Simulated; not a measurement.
Species: Am. Configuration: [Rn] 5f7 7s2.

Calculated with a radial shooting solver on a logarithmic mesh with Libxc functionals: scalar-relativistic Kohn-Sham, BLYP, spin-unpolarised, spherical densities, finite nucleus; Fermi nuclear charge, rms radius 5.9048 fm.

Energy parts (eV):
part                       energy
total                  -826338.75
kinetic                 983936.60
electron-nucleus      -2102932.98
Hartree                 306302.21
exchange-correlation    -13644.59

Orbitals (lengths in bohr, moments of r in powers of bohr; r(max) is where P^2 peaks):
orbital  occ.  eigenvalue (eV)      <r^2>      <r>    r(max)   <1/r>
1s          2        -125409.7  0.0002390  0.01301  0.007663   130.0
2s          2        -23742.23   0.003553  0.05460   0.04596   30.67
2p          6        -19511.73   0.003231  0.05131   0.03962   25.17
3s          2        -6055.812    0.02276   0.1409    0.1303   11.27
3p          6        -4889.946    0.02471   0.1459    0.1339   9.738
3d         10        -3924.359    0.02063   0.1329    0.1096   9.001
4s          2        -1570.583     0.1043   0.3041    0.2896   4.932
4p          6        -1190.045     0.1227   0.3288    0.3111   4.304
4d         10        -823.1448     0.1333   0.3406    0.3138   3.888
4f         14        -440.5520     0.1300   0.3338    0.2708   3.548
5s          2        -352.2757     0.4381   0.6262    0.5966   2.250
5p          6        -232.5789     0.5599   0.7064    0.6644   1.932
5d         10        -110.9405     0.7714   0.8242    0.7467   1.611
5f          7          -2.3207      2.442    1.370    0.9569   1.006
6s          2         -50.4888      2.149    1.386     1.264  0.9529
6p          6         -22.6625      3.451    1.747     1.527  0.7394
7s          2          -3.7746      18.93    4.077     3.411  0.3065

The highest occupied level is 5f at -2.321 eV. For comparison, the ionisation energy in NIST's Atomic Spectra Database is 5.974 eV (measured). In exact Kohn-Sham theory the highest level is minus the ionisation energy, but local and semilocal functionals leave it too shallow, through self-interaction and a potential that decays too fast; potentials with the right tail come closer.

Beside tabulated values, note that spin-unpolarised runs miss the spin-polarisation part of the exchange energy of open shells, and scalar-relativistic runs lack spin-orbit coupling.

Cost: the run behind this took 0.24 s on one thread (processor not recorded).
